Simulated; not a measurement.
Series: Si29H36 with surface Si-H replaced by Si-Br. Isolated molecules, 0 K electronic values unless said otherwise. Each species was relaxed from one start; no search for lower structures was made at this level. All members: neutral, multiplicity 1. Level: PBE0-D3(BJ)/def2-SVP // PBE-D3(BJ)/def2-SVP.

```json
[
 {"species": "Si29H36 nanodot", "k (number of Br groups)": "0", "HOMO–LUMO gap (eV)": "5.35"},
 {"species": "Si29H35(Br)1 nanodot, groups spread as far apart as possible", "k (number of Br groups)": "1", "HOMO–LUMO gap (eV)": "withheld"},
 {"species": "Si29H32(Br)4 nanodot, groups spread as far apart as possible", "k (number of Br groups)": "4", "HOMO–LUMO gap (eV)": "5.08"},
 {"species": "Si29H30(Br)6 nanodot, groups spread as far apart as possible", "k (number of Br groups)": "6", "HOMO–LUMO gap (eV)": "4.76"},
 {"species": "Si29H27(Br)9 nanodot, groups spread as far apart as possible", "k (number of Br groups)": "9", "HOMO–LUMO gap (eV)": "4.41"},
 {"species": "Si29H24(Br)12 nanodot, groups spread as far apart as possible", "k (number of Br groups)": "12", "HOMO–LUMO gap (eV)": "4.26"}
]
```

Task: Fit HOMO–LUMO gap = a + b·x to the 5 complete rows by least squares, with x = k, the number of Br groups. Give a, b and the rms residual, and predict the withheld value.

Result: Means of the 5 rows: x̄ = 6.2, ȳ = 4.772 eV. Σ(x − x̄)² = 84.8 and Σ(x − x̄)(y − ȳ) = -8.242, so b = -0.097 and a = ȳ − b·x̄ = 5.373 eV. The rms residual is 0.065 eV. At x = 1 the line gives 5.28 eV. The run for Si29H35(Br)1 nanodot, groups spread as far apart as possible gave 5.21 eV, so the line is off by 0.07 eV, within twice the rms residual.

Codes: unnamed code.
